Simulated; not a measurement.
Results of a calculation; reference values are marked as such.
The einsteinium ion Es2+ inside a hard spherical wall (all orbitals vanish at R), configuration held at [Rn] 5f11 and not refilled when levels cross. Level of theory: scalar-relativistic Kohn-Sham, LDA (Slater exchange, Perdew-Wang correlation), spin-polarised, spherical densities, finite nucleus; open shells are filled with parallel spins first (spin-orbit coupling, left out, can overturn this in heavy ions); Fermi nuclear charge, rms radius 5.85 fm (estimated from 0.836 A^(1/3) + 0.57 fm) (a radial shooting solver on a logarithmic mesh with Libxc functionals). Eigenvalues in eV for spin up, with the zero of energy where the potential of the charges vanishes at infinity; a dash marks a level that is unbound or too diffuse for the functional's potential to be trusted. A positive occupied level is held by the wall or, in an anion where self-interaction has pushed it up, behind a barrier. The pressure on the wall is -dE/dV.

| R (bohr) | E (hartree) | kinetic (hartree) | e(5d) | e(6s) | e(6p) | e(5f) | e(7s, empty) | e(6d, empty) | pressure (GPa) |
|---|---|---|---|---|---|---|---|---|---|
| free | -33777.6143 | 41031.102 | -146.85 | -73.569 | -39.858 | -20.017 | -15.760 | -13.488 | 0 |
| 20 | -33777.6143 | 41031.102 | -146.85 | -73.569 | -39.858 | -20.017 | -15.760 | -13.488 | < 0.0001 |
| 12 | -33777.6143 | 41031.102 | -146.85 | -73.569 | -39.858 | -20.017 | -15.760 | -13.488 | < 0.0001 |
| 10 | -33777.6143 | 41031.102 | -146.85 | -73.569 | -39.858 | -20.017 | -15.759 | -13.488 | < 0.0001 |
| 8 | -33777.6143 | 41031.102 | -146.85 | -73.568 | -39.858 | -20.016 | -15.741 | -13.478 | 0.000655 |
| 7 | -33777.6143 | 41031.102 | -146.85 | -73.564 | -39.854 | -20.011 | -15.667 | -13.444 | 0.00719 |
| 6 | -33777.6137 | 41031.108 | -146.81 | -73.537 | -39.832 | -19.983 | -15.348 | -13.300 | 0.0873 |
| 5 | -33777.6086 | 41031.158 | -146.62 | -73.379 | -39.693 | -19.806 | -14.054 | -12.714 | 1.26 |
| 4 | -33777.5518 | 41031.631 | -145.45 | -72.431 | -38.799 | -18.730 | -8.777 | -10.265 | 22.3 |

Timing: 9 timed runs behind this took 0.41 to 0.47 s of wall time each (median 0.44 s), on one thread (processor not recorded).
